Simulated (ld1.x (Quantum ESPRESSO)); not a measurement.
**Rb: RRKJ pseudisation with PBE, fully relativistic reference atom.**

rubidium, norm-conserving RRKJ (Kleinman–Bylander form), made with ld1.x (Quantum ESPRESSO) 7.5 (PBE, fully relativistic). Core [Ar] 3d10, reference 4s2 4p6 5s1 5p0. Waves: 4s (bound): rc 1.85 bohr; 4p (bound): rc 2.15 bohr; 4d channel at 0.05 Ry: rc 2.00 bohr. Local part: the d channel. Core correction: a·sin(br)/r model core, default radius (core density twice the valence density). rho0 = 0.02.

Open shells are filled in proportion to 2j + 1 (rel_dist='average').

Occupied shells without a wave of their own: 5s. They enter only through the test configuration that unscreens the potential, and ld1.x also counts them in the model core charge.

All-electron outer shells of the reference configuration (PBE, scalar-relativistic, ld1.x):

```
shell  level (eV)  outermost node (bohr)  outermost maximum (bohr)
   3p     -224.88                   0.19                      0.44
   3d     -103.96                      –                      0.39
   4s      -31.89                   0.62                      1.25
   4p      -15.96                   0.64                      1.42
   5s       -2.23                   1.79                      4.38
   5p       -0.75                   2.21                      6.21
```

Q: Does the generator finish with these settings?

A: Yes, a potential is produced.

Q: Estimate the cutoffs (Ry, on a coarse ladder) from which the occupation-weighted sum of valence levels, in a spherical-Bessel basis at the reference potential, stays within 10 and 1 mRy of its value at 400 Ry.

A: 30 Ry and 50 Ry.

Q: What does a ghost test show?

A: No extra level below or beside the all-electron valence levels (s, p1/2, p3/2, d3/2, d5/2, f tested).

Q: Which valence shell sets the plane-wave cutoff?

A: 4s: its level needs 40 Ry to come within 1 mRy, against 25 Ry for 4p.

Q: Tests: 4s2 4p6 5s0 5p0; 4s2 4p6 5s0.5 5p0; 4s2 4p6 5s0 5p1; 4s1 4p6 5s1 5p0; 4s2 4p5 5s1 5p0. Which has the largest error in its energy relative to the reference configuration, and how large is it?

A: 4s2 4p6 5s0 5p0, with -104 meV (all-electron minus pseudo) on +4.15 eV.

ld1.x takes every shell without a wave as core, so the model core holds the 5s electrons as well and exchange and correlation see them twice. This cancels in the reference configuration, but the file is broken for other ones, and its errors say nothing about a proper core correction.

The calculation behind this took 2 s on one thread (processor not recorded).
